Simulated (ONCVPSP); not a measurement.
# Cr: ONCV pseudisation with PBE, scalar-relativistic reference atom.

```json
{
 "Element": "Cr (Z = 24)",
 "Generator": "ONCVPSP 4.0.1",
 "Type": "optimised norm-conserving Vanderbilt (ONCV)",
 "Functional": "PBE",
 "Relativity": "scalar-relativistic",
 "Frozen core": "[Ne]",
 "Valence charge": "14",
 "Reference configuration": "3s2 3p6 3d4 (charge +2)",
 "Partial waves": "3s: rc 1.50 bohr, ncon 4, nbas 7, qcut 7.1 1/bohr, 2 projectors, debl 2.5 Ha; 3p: rc 1.45 bohr, ncon 3, nbas 7, qcut 9.5 1/bohr, 2 projectors, debl 0.9 Ha; 3d: rc 1.85 bohr, ncon 5, nbas 8, qcut 9.9 1/bohr, 2 projectors, debl 1.9 Ha",
 "Local potential": "polynomial inside 0.95 bohr (lpopt 4, dvloc0 2 Ha)",
 "Core correction": "Teter function fitted to the true core (icmod 2), fcfact 0.45"
}
```

In the s channel the program set the typed energies aside and used -3.497, 0.250 Ha. In the p channel the program set the typed energies aside and used -2.442, 0.250 Ha.

Calculated quality:

```json
{
  "Cutoffs needed": "35 Ha and 40 Ha (the cutoffs (Ha) at which the residual kinetic energy of the hardest occupied pseudo-wave falls to 1 and 0.1 mHa per electron)",
  "Ghost test": "no bound ghost flagged; no localised positive-energy state flagged",
  "Largest excitation error": "+72 meV (all-electron minus pseudo) for 3s2 3p6 3d3, out of 4 test configurations",
  "rms error of d²Exc/dni dnj": "3.02 mHa without and 1.88 mHa with the model core"
}
```

Generation and tests took about 3 s on one core of a shared server CPU.
